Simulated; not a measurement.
`[SiH3]CC[SiH2]Cl` + `C#CO` → `C#COC[SiH3]` + `C[SiH2]Cl`  (substitution at a C–C bond)

Isolated molecules relaxed with PBE0-D4/def2-TZVP; ΔE leaves out vibrations. CCSD(T)/CBS is the MP2 limit (def2-TZVPP, def2-QZVPP) plus CCSD(T) − MP2 in def2-TZVPP, frozen cores. This one scheme is used for every species. Functionals use def2-TZVPP. B3LYP here is the variant with VWN-RPA as its local correlation; programs differ in this. One conformer a species, not always the lowest.

`[SiH3]CC[SiH2]Cl`:

Z-matrix (Å, degrees):
```
Si
C 1 1.881
H 1 1.487 2 109.7
H 1 1.487 2 111.4 3 120.3
H 1 1.490 2 110.0 3 -119.7
C 2 1.532 1 115.9 3 172.2
H 2 1.095 1 107.7 3 -64.1
H 2 1.096 1 107.1 3 49.4
Si 6 1.868 2 116.3 1 64.3
H 6 1.096 2 110.3 1 -174.0
H 6 1.098 2 110.8 1 -57.2
Cl 9 2.063 6 109.4 2 50.4
H 9 1.483 6 112.5 2 -68.5
H 9 1.483 6 110.4 2 168.8
```

`C#CO`:

```xyz
5

C     0.134    0.578    0.941
C    -0.160    0.007   -0.070
O    -0.551   -0.585   -1.160
H     0.400    1.083    1.837
H     0.178   -1.083   -1.549
```

`C#COC[SiH3]`:

```xyz
11

C     0.317   -0.692    2.495
C    -0.352   -0.760    1.501
O    -1.095   -0.844    0.449
C    -0.407   -0.648   -0.809
Si    0.227    1.124   -1.069
H     0.896   -0.626    3.382
H     0.405   -1.378   -0.888
H    -1.150   -0.891   -1.571
H     1.317    1.456   -0.121
H    -0.899    2.078   -0.907
H     0.742    1.181   -2.463
```

`C[SiH2]Cl`:

```xyz
8

C    -0.263   -0.903   -0.369
Si    0.131    0.734    0.413
Cl    1.541    1.723   -0.721
H    -1.009   -1.434    0.230
H     0.631   -1.526   -0.435
H    -0.664   -0.766   -1.375
H     0.700    0.566    1.773
H    -1.067    1.607    0.484
```

**Question.** Is it downhill or uphill in electronic energy at CCSD(T)/CBS, and by how much? (Best estimate.)

**Answer.** The calculation gave: Uphill: ΔE = +9.7 kcal/mol.

**Question.** What do these levels give: PBE-D4, B2PLYP, B3LYP, CCSD(T)/def2-TZVPP, SCS-MP2/def2-QZVPP, MP2/CBS(def2)? (Estimate.)

**Answer.** The program gave: PBE-D4 8.9, B2PLYP 7.3, B3LYP 5.8, CCSD(T)/def2-TZVPP 9.3, SCS-MP2/def2-QZVPP 9.2, MP2/CBS(def2) 10.8 kcal/mol.

Largest T1 diagnostic among the species: 0.013.

The D4 term adds +2.1 kcal/mol with B3LYP and +1.2 kcal/mol with PBE0; it sums over pairs of atoms, weighted by their polarisabilities, and B3LYP, whose exchange is more repulsive, gets the larger term. In def2-TZVPP, CCSD(T) changes the Hartree–Fock value by +3.5 kcal/mol (the triples alone add +0.1 kcal/mol) and MP2 changes it by +4.6 kcal/mol. From PBE to PBE0 (25 % exact exchange), in def2-TZVPP and without D4, ΔE moves by +1.1 kcal/mol.

Wall-clock times of runs on species here (5 to 14 atoms): PBE-D4/def2-TZVPP single point (4 runs), 0.5 to 2.6 s each on 2 to 4 threads, plus one NVIDIA H100 GPU for one of the runs; PBE0-D4/def2-TZVPP single point (4 runs), 0.45 to 3.1 s each on 2 to 4 threads, plus one NVIDIA H100 GPU for one of the runs; PBE0-D4/def2-TZVP relaxation (4 runs), 3.5 to 52 s each on 2 to 4 threads, plus one NVIDIA H100 GPU for one of the runs; CCSD(T)/def2-TZVPP single point (4 runs), 2.7 s to 2.1 min each on 2 to 4 threads, plus one NVIDIA H100 GPU for one of the runs; CCSD(T)/def2-QZVPP single point, 33 s on 4 threads; PBE0-D4/def2-TZVP vibrational analysis (3 runs), 10 s to 2.4 min each on 2 to 4 threads. They ran on AMD EPYC 7R13 or Arm Neoverse V2 (where recorded). Some hosts and some GPUs were shared, so the times are rough. The program was a development build.
